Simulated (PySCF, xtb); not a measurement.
Ga(Cl)3(SH2) (Cl₃GaH₂S), SMILES S.[Ga]([Cl])([Cl])[Cl] (of its parts, which are bonded in the computed structure), neutral, multiplicity 1.

xtb with GFN2-xTB at its own geometry gives an orbital gap of 4.96 eV and a dipole moment of 3.08 D.

Coordinates come from a ωB97X-D3(BJ)/def2-SVP optimisation. A frequency run showed that this geometry is not a minimum. The structure was generated by enumeration; whether it is a known compound was not checked.

What does r2SCAN/def2-TZVP (PySCF) give? (Estimate from the structure and the level; the computed values follow.)

gap 5.93 eV (levels -7.77 and -1.84 eV), dipole 4.68 D.
